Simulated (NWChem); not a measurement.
|  | SMILES | formula | geometry optimised at |
|---|---|---|---|
| A | [Ti]([Cl])([OH])([Cl])[OH] | TiH2O2Cl2 | PBE-D3(BJ)/def2-SVP |
| B | [SiH3]C1CC1 | C3H8Si | PBE0/def2-SVP |
| C | [F][Al]([F])[AsH2] | AlAsH2F2 | PBE0/def2-SVP |
| D | [AlH]([Cl])[Cl] | AlHCl2 | PBE-D3(BJ)/def2-SVP |

**Question.** Rank by dipole moment, lowest first, as NWChem gives it at PBE0/3-21G. Flexible species stand in one conformer each, which need not be the lowest.

**Answer.** B (0.92 D), C (1.59 D), D (2.02 D), A (6.69 D)
